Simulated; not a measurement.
Results of a calculation; reference values are marked as such.
Polarisability of neutral lawrencium, [Rn] 5f14 7s2 7p1, at imaginary frequency. Code: a radial shooting solver on a logarithmic mesh with Libxc functionals. Model: non-relativistic Kohn-Sham, exchange-only LDA, spin-polarised, spherical densities, point nucleus; open shells are filled with parallel spins first (spin-orbit coupling, left out, can overturn this in heavy ions); relativity is left out, which matters for an element this heavy. Response by self-consistent Sternheimer equations with the Hartree and adiabatic exchange-only LDA kernel.

| w (hartree) | alpha1(iw) (bohr^3) |
|---|---|
| 0.00266 | 229.5 |
| 0.0143 | 224.4 |
| 0.0360 | 201.1 |
| 0.0697 | 155.6 |
| 0.118 | 104.1 |
| 0.186 | 62.91 |
| 0.280 | 36.47 |
| 0.413 | 21.32 |
| 0.605 | 12.89 |
| 0.892 | 7.990 |
| 1.35 | 4.881 |
| 2.12 | 2.788 |
| 3.59 | 1.401 |
| 6.94 | 0.5462 |
| 17.5 | 0.1242 |

Static values: alpha1 = 229.6 bohr^3 (34.03 angstrom^3; uncoupled 359.1). C6 = 4315, triple-dipole C9 = 702600 atomic units. One-pole (London) frequency 4 C6 / (3 alpha1^2) = 0.109 hartree, against 0.070 for minus the highest occupied eigenvalue. The dipole shielding factor is 1.000, as the force sum rule N/Z = 1.000 demands. Recommended static value: 320 bohr^3 (Schwerdtfeger and Nagle, 2023 table).

Time and hardware: the calculation behind this took 5 s of wall time on one thread (processor not recorded).
